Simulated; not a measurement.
Values are calculated unless marked as measured or tabulated.
Correlation energies from several functionals, in hartree. Species: Re2+ [Xe] 4f14 5d5; C3+ [He] 2s1; Lr2+ [Rn] 5f14 7s1; Li+ [He]. Code: a radial shooting solver on a logarithmic mesh with Libxc functionals. Model: non-relativistic Kohn-Sham, r2SCAN, spin-polarised, spherical densities, point nucleus; meta-GGA in the generalised Kohn-Sham scheme. Every spin shell is full or empty, so the densities are truly spherical. Functionals are evaluated on that one density, not self-consistently.

[
 {"functional": "PW92", "Re2+": "-7.5897", "C3+": "-0.20312", "Lr2+": "-11.007", "Li+": "-0.13441"},
 {"functional": "VWN5", "Re2+": "-7.6220", "C3+": "-0.20411", "Lr2+": "-11.050", "Li+": "-0.13506"},
 {"functional": "PZ", "Re2+": "-7.5891", "C3+": "-0.20231", "Lr2+": "-11.020", "Li+": "-0.13378"},
 {"functional": "Wigner", "Re2+": "-3.8547", "C3+": "-0.11258", "Lr2+": "-5.4789", "Li+": "-0.10144"},
 {"functional": "Chachiyo", "Re2+": "-7.5017", "C3+": "-0.19953", "Lr2+": "-10.898", "Li+": "-0.13115"},
 {"functional": "PBE", "Re2+": "-4.4383", "C3+": "-0.056522", "Lr2+": "-6.6332", "Li+": "-0.044429"},
 {"functional": "PBEsol", "Re2+": "-4.9718", "C3+": "-0.072850", "Lr2+": "-7.3782", "Li+": "-0.056285"},
 {"functional": "PW91", "Re2+": "-4.7673", "C3+": "-0.067750", "Lr2+": "-7.0944", "Li+": "-0.050278"},
 {"functional": "AM05", "Re2+": "-7.1485", "C3+": "-0.17779", "Lr2+": "-10.431", "Li+": "-0.11710"},
 {"functional": "OP (B88)", "Re2+": "-3.8551", "C3+": "-0.075875", "Lr2+": "-5.5724", "Li+": "-0.060671"},
 {"functional": "revTPSS", "Re2+": "-4.4693", "C3+": "-0.057279", "Lr2+": "-6.6730", "Li+": "-0.048200"},
 {"functional": "SCAN", "Re2+": "-4.4740", "C3+": "-0.054506", "Lr2+": "-6.6959", "Li+": "-0.040273"},
 {"functional": "r2SCAN", "Re2+": "-4.4876", "C3+": "-0.054595", "Lr2+": "-6.6983", "Li+": "-0.040273"},
 {"functional": "B95", "Re2+": "-5.4956", "C3+": "-0.073135", "Lr2+": "-8.3093", "Li+": "-0.050074"},
 {"functional": "Tao-Mo", "Re2+": "-4.3345", "C3+": "-0.039294", "Lr2+": "-6.5158", "Li+": "-0.030810"}
]

Time and hardware: 4 timed runs behind this needed 0.06 to 0.29 s of wall time each, on one thread (processor not recorded).
